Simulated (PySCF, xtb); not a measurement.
C2H2Cl2, SMILES Cl/C=C\Cl.

GFN2-xTB (xtb 6.7.1) at its own geometry gives an orbital gap of 4.20 eV and a dipole moment of 1.88 D.

Geometry: ωB97X-D3(BJ)/def2-SVP.

Problem. What does CAM-B3LYP/def2-TZVPD run with PySCF give? (Estimate from the structure and the level; the computed values follow.)

Solution. gap 9.22 eV (levels -8.73 and 0.49 eV), dipole 1.91 D.
